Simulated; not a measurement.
Reaction: BeCl2 (SMILES [Be]([Cl])[Cl]) → BeCl2+ (parent SMILES [Cl][Be][Cl], doublet) + e-
Each species at its own B3LYP-D3(BJ)/def2-TZVP minimum.

Quantity: adiabatic ionisation energy (electronic), in eV. Open shells are spin-unrestricted; no spin-orbit coupling. Cores are frozen in correlated methods. No relativity. CBS(X,Y): correlation extrapolated as X^-3, Hartree-Fock from the larger set. A bracket is a step between two methods taken in the basis named. The UHF reference of BeCl2+ (parent SMILES [Cl][Be][Cl], doublet) is spin-contaminated (<S^2> up to 0.08 over the pure value in the sets run). The determinant of BeCl2+ (parent SMILES [Cl][Be][Cl], doublet) is a saddle point of the SCF energy; a lower one exists, which strains HF and MP2. The spin of BeCl2+ (parent SMILES [Cl][Be][Cl], doublet) was assumed. The coupled-cluster runs keep the saddle-point determinant because its CCSD(T)/def2-TZVPP energy is below that of the lower SCF solution.

CCSD(T)/CBS(def2-TZVPP,def2-QZVPP) + [CCSDT(Q) - CCSD(T)]/def2-TZVPP + [CCSDTQ - CCSDT(Q)]/def2-SVP gives 12.49 eV.

Task: What does PBE/def2-TZVPD give here, and how do the other levels compare?

Result: PBE gives 11.47 eV, 1.02 eV below it. Differences of the others: r2SCAN/def2-TZVPD -0.80; B3LYP/def2-TZVPD -0.69; PBE0/def2-TZVPD -0.61; CCSD(T)/CBS(def2-TZVPP,def2-QZVPP) 0.03 eV.
